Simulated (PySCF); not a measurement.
How the electrostatic solvation energy scales with the dielectric constant

System: HCl₄Si₂, charge +1, singlet, at a GFN2-xTB geometry (a state made from the parent by changing its charge). Level: PBE0/6-31G in PySCF. Sums are taken with unrounded values, so a last digit can differ.

IEF-PCM at a fixed geometry gives E(solvent) - E(gas) = -58.88 kcal/mol in water (ε = 78.3553). Other solvents: 2-propanol (ε = 19.264), tetrahydrofuran (ε = 7.4257), n-hexane (ε = 1.8819).

Q: Estimate the other solvents by scaling with f(ε) = 1 - 1/ε (Born, for a charge).

A: f = 0.9872 for water; each estimate is -58.88 × f(ε)/0.9872.
| solvent | f(ε) | estimate (kcal/mol) | IEF-PCM run (kcal/mol) |
|---|---|---|---|
| 2-propanol | 0.9481 | -56.54 | -56.23 |
| tetrahydrofuran | 0.8653 | -51.61 | -50.77 |
| n-hexane | 0.4686 | -27.95 | -26.42 |
A sphere with this energy has the Born radius q²f/(2|ΔE|) = 2.78 Å. Cavity and dispersion terms are in neither column.
